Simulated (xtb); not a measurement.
Cl₆W, charge -1, doublet, geometry from GFN2-xTB of the parent state (such geometries of metal compounds can be far from the true shape) (a state made from the parent by changing its charge; the spin is typed, not shown lowest).

The xtb input:
```
$ xtb mol.xyz --gfn 1 --chrg -1 --uhf 1 --json

# file mol.xyz
7

W      0.00000000     0.00000000    -0.00000000
Cl     2.02226489     0.85548730    -0.65573385
Cl     0.66207550     0.11426121     2.19089048
Cl    -0.66207550    -0.11426121    -2.19089048
Cl    -2.02226489    -0.85548730     0.65573385
Cl    -0.85058887     2.12284868     0.14633082
Cl     0.85058887    -2.12284868    -0.14633082
```

Question: What does this run give for the partial charges in atom order, total energy?

Answer: 
The partial charges in atom order comes out as W1 1.42, Cl2 -0.40, Cl3 -0.40, Cl4 -0.40, Cl5 -0.40, Cl6 -0.40, Cl7 -0.40 and the total energy comes out as -28.3553 Eh.
